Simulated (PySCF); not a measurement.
Radial density of Db⁶⁶⁺ (dubnium, charge +66)

UHF, [Kr] 4d3, high-spin 4F determinant. Calculation: PySCF 2.14, in an even-tempered Gaussian basis (17 s from 11 bohr⁻², ratio 2.5; 14 p from 14 bohr⁻², ratio 2.5; 8 d from 14 bohr⁻², ratio 2.5; 4 f from 61 bohr⁻², ratio 2.7; 3 g from 91 bohr⁻², ratio 2.7); scalar relativity by spin-free X2C-1e.

| r (bohr) | 4πr²ρ (e/bohr) | 4πr²(ρα − ρβ) |
| --- | --- | --- |
| 0.00965 | 150.4 | 0.0066 |
| 0.0162 | 142.2 | 0.0840 |
| 0.0273 | 203.1 | 0.7166 |
| 0.0459 | 185.5 | 3.6889 |
| 0.0772 | 174.3 | 6.7203 |
| 0.130 | 147.6 | -0.0185 |
| 0.218 | 71.21 | 13.9459 |
| 0.367 | 18.89 | 5.2322 |
| 0.618 | 0.1408 | 0.0568 |

Densities and radii are taken from the X2C orbitals without a picture-change correction, which distorts them close to the nucleus.

Spin-orbit coupling is strong in this species (close to jj coupling), so the high-spin LS determinant is a model state, not a physical level.

**Question.** Where is the radial spin density 4πr²(ρα − ρβ) most negative, and why is it negative at all?

**Answer.** Around r = 0.130 bohr, down to -0.0185 e/bohr: exchange with the open shell polarises the paired shells in an unrestricted calculation.
